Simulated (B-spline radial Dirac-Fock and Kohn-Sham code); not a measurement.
## 4f5/2 photoionisation of Rn near threshold

System: neutral radon in the configuration [Xe] 4f14 5d10 6s2 6p6. The computed 4f5/2 threshold is 236.4 eV; without correlation, outer thresholds are uncertain by 1 to 2 eV.

The run's input, task.json:

```json
{"items": [{
  "Z": 86,
  "q": 0,
  "cfg": [[1, 0, 2], [2, 0, 2], [2, 1, 6], [3, 0, 2], [3, 1, 6], [3, 2, 10], [4, 0, 2], [4, 1, 6], [4, 2, 10], [4, 3, 14], [5, 0, 2], [5, 1, 6], [5, 2, 10], [6, 0, 2], [6, 1, 6]],
  "A": 222,
  "rrms": 5.6915,
  "do": ["binding", "quiet", "photo", "scan"],
  "hv": [21.22, 40.81, 60, 80, 100, 150, 200, 300, 400, 600, 800, 1000, 1253.6, 1486.9, 2000, 2984.4, 4000, 5414.7, 6000, 8047.8, 9251.7, 12000, 15000, 17479.3, 22162.9, 30000, 40000, 59318.2, 80000, 100000, 150000, 200000]
}]}
```

Command: `python xray_run.py task.json out`

These are calculated numbers from a B-spline atomic structure program; the model is a relativistic central-field model (Hartree-Slater potential of the initial state, Latter tail, multipole expansion of the photon field, Dirac-Fock thresholds). Interchannel coupling and autoionising resonances are not included, so magnitudes near threshold are approximate.

Task: How do σ and β run from threshold to 400 eV kinetic energy?

Result: The cross section has a minimum of 0.11 Mb near 22 eV kinetic energy. Its largest value, 1.88 Mb, lies 205 eV above threshold. β ranges from 0.28 (at 1.5 eV) to 1.99.

```
kinetic energy (eV)  σ (Mb)     β
                1.5   0.121  0.28
                1.9   0.124  0.28
                2.3   0.128  0.28
                2.9   0.131  0.28
                3.7   0.132  0.28
                4.6   0.133  0.28
                5.7   0.131  0.29
                7.2   0.127  0.29
                9.0   0.122  0.31
               11.2   0.117  0.34
               14.0   0.111  0.41
               17.5   0.107  0.55
               21.9   0.106  0.81
               27.4   0.112  1.24
               34.2   0.132  1.73
               42.8   0.179  1.99
               53.5   0.271  1.85
               66.9   0.445  1.45
               83.7   0.733  1.00
              104.7    1.10  0.65
              130.9    1.48  0.43
              163.6    1.77  0.33
              204.6    1.88  0.31
              255.8    1.83  0.34
              319.9    1.64  0.42
              400.0    1.36  0.52
```
